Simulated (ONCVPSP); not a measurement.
**Building the ONCV potential for Cf (revPBE, scalar-relativistic).**

ONCVPSP 4.0.1 input, shortened (lines: element, Z, core and valence counts, functional; n l f; lmax; l rc ep ncon nbas qcut; lloc lpopt rc5 dvloc0; l nproj debl; icmod fcfact rcfact), revPBE, scalar-relativistic:

```
  Cf 98.00   13    4  -102130      upf
    1    0    2.00
    2    0    2.00
    2    1    6.00
    3    0    2.00
    3    1    6.00
    3    2   10.00
    4    0    2.00
    4    1    6.00
    4    2   10.00
    4    3   14.00
    5    0    2.00
    5    1    6.00
    5    2   10.00
    5    3   10.00
    6    0    2.00
    6    1    6.00
    7    0    2.00
    3
    0    1.75    0.00    4    7    8.50
    1    2.10    0.00    4    6    7.40
    2    1.90    0.24    4    8    4.50
    3    1.15    0.00    4    8    9.60
    4    5    0.80    0.00
    0    2    2.90
    1    2    2.40
    2    2    1.30
    3    2    1.70
    0    0.00    0.00
```

All-electron outer shells of the reference configuration (revPBE, scalar-relativistic, ld1.x):

| shell | level (eV) | outermost node (bohr) | outermost maximum (bohr) |
| --- | --- | --- | --- |
| 6s | -56.27 | 0.69 | 1.18 |
| 6p | -24.12 | 0.79 | 1.44 |
| 5f | -4.04 | 0.38 | 0.87 |
| 7s | -3.90 | 1.56 | 3.29 |

Task: Is a potential produced?

Result: No. ONCVPSP 4.0.1 stopped with "test_data: must have ncon+3 <= nbas <= ncon+5, l= 1": the input breaks a rule of the program on the basis size: nbas must lie between ncon + 3 and ncon + 5.

Timing: the ONCVPSP run behind this lasted 0.01 s of wall time on one thread (processor not recorded).
